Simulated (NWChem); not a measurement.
# Ga$_{2}$H$_{4}$Cl$_{2}$; SMILES of its parts [GaH2][Cl].[GaH2][Cl]

```xyz
8

Ga     0.0000    -1.6924     0.0000
Ga     0.0000     1.6924     0.0000
Cl     1.6971     0.0000     0.0000
H      0.0000    -2.3010     1.4419
H      0.0000    -2.3010    -1.4419
Cl    -1.6971     0.0000     0.0000
H      0.0000     2.3010     1.4419
H      0.0000     2.3010    -1.4419
```
Atoms are numbered in this order, from 1.

Results from NWChem. Geometry: optimised at PBE-D3(BJ)/def2-SVP.

Q: Order these runs by computing time, cheapest first, and give rough ratios: CAM-B3LYP/aug-pcseg-1; CAM-B3LYP/3-21G; CAM-B3LYP/pcseg-1.

A: CAM-B3LYP/3-21G (1), CAM-B3LYP/pcseg-1 (5), CAM-B3LYP/aug-pcseg-1 (20). Ratios are rough, from one shared machine; the cheapest took very roughly 17 core-seconds. What differs between the cheapest and the dearest: highest occupied level (eV) -9.89 → -9.83; orbital gap (eV) 9.75 → 9.48.
